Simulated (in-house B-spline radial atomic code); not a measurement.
# Removing one electron from the bohrium ion Bh⁴⁵⁺

Closed shell [Kr] 4d10 4f14 5s2. Computed with an all-electron radial atomic-structure program (B-spline basis): Koopmans values of Dirac-Hartree-Fock plus a diagonal self-energy, in second order or with its direct term screened (direct RPA, with the hole-particle interaction, or full time-dependent Hartree-Fock), linearised in energy; no-pair Dirac-Coulomb Hamiltonian, finite nucleus. Shifts add to the Koopmans value (the ΔSCF shift is orbital relaxation alone); the final value takes TDHF screening with Breit and QED.

The configuration is carried over from the isoelectronic series.

Command:
```bash
python run_mb.py task.json out
```
Settings (nuclear radius in fm, box in bohr, cutoff in hartree):
```
basis_form          2
Z                   107
core_configuration  [Kr] 4d10 4f14 5s2
rms_radius          5.97332
mass_number         270
speed_of_light      137.036
box_radius          2.722
lmax                7
intervals           56
virtual_cutoff      45796.0
```

Run time, properties included: 2.3 min on 1 thread of Arm Neoverse N1, on a shared host.

Energies in eV:

```json
{"subshell": "5s1/2", "Koopmans": "2082.15", "ΔSCF shift": "-0.588", "second order": "?", "direct RPA": "?", "hole-particle": "?", "TDHF": "?", "Breit + QED": "?", "final": "?"}
```

Task: What does the self-energy do to 5s1/2?

Result: It shifts the removal energy by 3.412 eV in second order, 2.778 with direct RPA, 2.957 with the hole-particle term and 3.016 with TDHF screening (quasi-particle weight 0.996); Breit and QED add -4.515 eV. The final value is 2080.65 eV.
